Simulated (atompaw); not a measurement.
# Scattering properties, PAW (atompaw) potential for polonium

Po, PAW, made with atompaw 4.2.0.5 (PBE, scalar-relativistic). Core [Xe] 4f14 5d10, reference 6s2 6p4. Waves: 6s (bound): rc 1.95 bohr; 6s channel at -0.1 Ry: rc 1.95 bohr; 6p (bound): rc 1.85 bohr; 6p channel at 2.05 Ry: rc 1.95 bohr; 6d channel at 0.25 Ry: rc 1.95 bohr. Local part: bessel scheme, radius 1.40 bohr. Core correction: smooth core density matched at 1.40 bohr. Augmentation charge: besselshape compensation charge, radius 1.80 bohr; PAW radius 1.95 bohr; waves and projectors: custom polynom gramschmidtortho.

The phase is arctan(r·u′/u) with u = r·R(r), unwrapped; energies in Ry, scanned from -3 to 5 Ry. A pole is an energy at which the radial function vanishes at the test radius. The pseudo phase is shifted by a multiple of π to meet the all-electron one at the reference energy, and phase errors are pseudo minus all-electron; the curves can meet again beyond the range given. Levels narrower than the energy grid can be missing from the lists of poles.

Question: For each channel, where are the poles, and over which energies does the pseudopotential scatter like the atom?

Answer:

```tsv
channel	radius (bohr)	reference energy (Ry)	poles, all-electron	poles, pseudo	unbroken range about the reference energy with phases within 0.05 rad	phase error 1 Ry above the reference energy (rad)
s	1.96	-1.24	2.86	2.85	the whole range	+0.000
p	1.96	-0.41	none	none	the whole range	-0.001
d	1.96	0.25	-1.87	-0.40	-0.2 to 1.4	+0.040
```

Note: ghost states, extra bound levels that the all-electron valence spectrum of the same l lacks: p at -674.3 eV, s at -210.3 eV, d at -6.6 eV. A true bound ghost makes a file unfit for plane-wave use.

Phases in the s channel:

```tsv
E (Ry)	all-electron	pseudo
-3.00	0.986	0.986
-2.52	0.814	0.814
-2.04	0.501	0.501
-1.56	-0.043	-0.043
-1.08	-0.638	-0.638
-0.60	-1.009	-1.009
-0.12	-1.211	-1.211
0.36	-1.330	-1.330
0.84	-1.408	-1.408
1.32	-1.463	-1.463
1.80	-1.505	-1.505
2.28	-1.538	-1.538
2.76	-1.566	-1.566
3.24	-1.590	-1.590
3.72	-1.612	-1.612
4.20	-1.632	-1.633
4.68	-1.652	-1.653
```

The phases are scanned on a grid, which can step over a narrow ghost, so a range of agreement may be shorter than given.

Time and hardware: the atompaw run behind this took 9.2 s of wall time on one thread (processor not recorded).
